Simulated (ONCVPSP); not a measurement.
**Before and after: ONCV potential for francium (Fr)**

* Element: Fr
* Generator: ONCVPSP 4.0.1
* Type: optimised norm-conserving Vanderbilt (ONCV)
* Functional: PBE
* Relativity: scalar-relativistic
* Frozen core: [Xe] 4f14 5d10
* Valence charge: 9
* Reference configuration: 6s2 6p6 7s0.75 (charge +0.25)
* Partial waves: 6s+7s: rc 3.00 bohr, ncon 3, nbas 6, qcut 4.1 1/bohr, 2 projectors; 6p: rc 2.70 bohr, ncon 5, nbas 8, qcut 5.8 1/bohr, 3 projectors, debl 1.5 Ha; d scattering state at 0.31 Ha: rc 3.10 bohr, ncon 3, nbas 6, qcut 3.1 1/bohr, 3 projectors, debl 3.3 Ha
* Local potential: polynomial inside 2.15 bohr (lpopt 2, dvloc0 0 Ha)
* Core correction: Teter function, fcfact 2, rcfact 1.1

In the d channel the program set the typed energies aside and used 0.050, 3.350, 6.650 Ha.

All-electron outer shells of the reference configuration (PBE, scalar-relativistic, ld1.x):

```csv
shell,level (eV),outermost node (bohr),outermost maximum (bohr)
6s,-29.65,0.88,1.58
6p,-13.39,1.01,1.93
7s,-3.06,2.12,4.47
```

Change: s: rc 2.2.

Cutoffs: the cutoffs (Ha) at which the residual kinetic energy of the hardest occupied pseudo-wave falls to 1 and 0.1 mHa per electron; they do not see the model core or the augmentation charge, which bear on the density cutoff. Errors are all-electron minus pseudo energies relative to the spin-unpolarised reference configuration.

Question: What does the change do?

Answer: The potential gets harder (11 Ha and 13 Ha → 11 Ha and 16 Ha); of the 4 tests that both files solve, the error grows in 1 and shrinks in 0 by more than 15 % and 0.3 meV (median size 0.1 → 0.1 meV); neither file shows a bound ghost. A smaller radius makes the pseudo-wave follow the all-electron one further in, where it bends more sharply, so more plane waves are needed.

| quantity | base | changed |
| --- | --- | --- |
| cutoff, loose | 11 Ha | 11 Ha |
| cutoff, tight | 13 Ha | 16 Ha |
| loose cutoff by channel | s 5.0 Ha, p 11 Ha | s 7.3 Ha, p 11 Ha |
| bound ghosts | none | none |
| GHOST(+) flags under 300 eV | none | s at 101.1 eV |
| error for 6s2 6p6 7s1, meV [ΔE -0.65 eV] | 0.0 | +0.1 |
| error for 6s2 6p6 7s0, meV [ΔE 3.38 eV] | -0.2 | 0.0 |
| error for 6s2 6p6 7s0.5, meV [ΔE 0.88 eV] | -0.1 | 0.0 |
| error for 6s2 6p5 7s1, meV [ΔE 15.62 eV] | -13 | -18 |
| p: phases at 2.75 bohr within 0.05 rad from the reference energy up to (Ha; the scan ends near 5) | to the end of the scan | to the end of the scan |
| d: phases at 3.15 bohr within 0.05 rad from the reference energy up to (Ha; the scan ends near 5) | 1.7 | 1.7 |
| rms error of d²Exc/dni dnj with the model core, mHa | 2.61 | 2.63 |

Cost: of two timed runs behind this, the shorter took 5.5 s of wall time and the longer 5.6 s, on one thread (processor not recorded).
